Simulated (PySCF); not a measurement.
Someone meant to run CAMB3LYP/6-31G, TDA run with PySCF on H$_{4}$BN, charge -1, doublet, geometry from GFN2-xTB (a state made from the parent by changing its charge; the spin is typed, not shown lowest) (in this run its highest filled SCF level lies above zero, so its values depend strongly on the basis, on diffuse functions most of all).

Input for PySCF:
```python
from pyscf import gto, scf, dft, tdscf

mol = gto.M(
    atom='''
B    -0.857398    0.115055   -0.154719
N     0.698026   -0.114895   -0.100695
H    -1.471204   -0.938812    0.117819
H    -1.247129    1.063924    0.598994
H     1.151788    0.787058    0.048282
H     0.967354   -0.683176    0.713364
''',
    basis='6-31g',
    charge=-1,
    spin=1,
    verbose=4,
)

mf = dft.UKS(mol)
mf.xc = 'camb3lyp'
mf.kernel()
td = mf.TDA()
td.nstates = 5
td.analyze()
td.kernel()
```

It wrote (shortened):

```
damping factor = 0
level_shift factor = 0
DIIS = <class 'pyscf.scf.diis.CDIIS'>
diis_start_cycle = 1
diis_space = 8
diis_damp = 0
SCF conv_tol = 1e-09
SCF conv_tol_grad = None
SCF max_cycles = 50
direct_scf = True
direct_scf_tol = 1e-13
number electrons alpha = 9  beta = 8
XC library pyscf.dft.libxc version 7.1.2
    S. Lehtola, C. Steigemann, M. J. T. Oliveira, and M. A. L. Marques,  SoftwareX 7, 1–5 (2018)
XC functionals = camb3lyp
    T. Yanai, D. P. Tew, and N. C. Handy,  Chem. Phys. Lett. 393, 51 (2004)
radial grids:
    Treutler-Ahlrichs [JCP 102, 346 (1995); DOI:10.1063/1.469408] (M4) radial grids

becke partition: Becke, JCP 88, 2547 (1988); DOI:10.1063/1.454033
pruning grids: <function nwchem_prune>
grids dens level: 3
symmetrized grids: False
atomic radii adjust function: <function treutler_atomic_radii_adjust>
small_rho_cutoff = 0
Set gradient conv threshold to 3.16228e-05
tot grids = 67184
init E= -81.7194066861031

cycle= 1 E= -81.7931291051075  delta_E= -0.0737  |g|= 0.328  |ddm|= 1.45
cycle= 2 E= -81.8117405286031  delta_E= -0.0186  |g|= 0.322  |ddm|= 0.736
cycle= 3 E= -81.8595135654233  delta_E= -0.0478  |g|= 0.0368  |ddm|= 0.313
cycle= 4 E= -81.8603392621727  delta_E= -0.000826  |g|= 0.00994  |ddm|= 0.0509
cycle= 5 E= -81.8604398553993  delta_E= -0.000101  |g|= 0.00195  |ddm|= 0.0181
cycle= 6 E= -81.8604492500088  delta_E= -9.39e-06  |g|= 0.000662  |ddm|= 0.0086
cycle= 7 E= -81.8604503352095  delta_E= -1.09e-06  |g|= 0.000103  |ddm|= 0.00373
cycle= 8 E= -81.860450358756  delta_E= -2.35e-08  |g|= 1.92e-05  |ddm|= 0.000508
cycle= 9 E= -81.860450359566  delta_E= -8.1e-10  |g|= 4.53e-06  |ddm|= 9.8e-05
Extra cycle  E= -81.8604503596089  delta_E= -4.29e-11  |g|= 2.16e-06  |ddm|= 2.12e-05
converged SCF energy = -81.8604503596089  <S^2> = 0.75203648  2S+1 = 2.0020354
Traceback (most recent call last):
  File "input.py", line 23, in <module>
  File "site-packages/pyscf/tdscf/uhf.py", line 573, in analyze
TypeError: unsupported operand type(s) for *: 'NoneType' and 'float'
```

Problem. Find the mistake and give the fix.

Solution. td.analyze() was called ahead of td.kernel(). The run stops with an error: `TypeError: unsupported operand type(s) for *: 'NoneType' and 'float'`. Mend: kernel first.
```diff
 td.nstates = 5
+td.kernel()
 td.analyze()
-td.kernel()
```
The mended run converges to -81.86045 Eh.
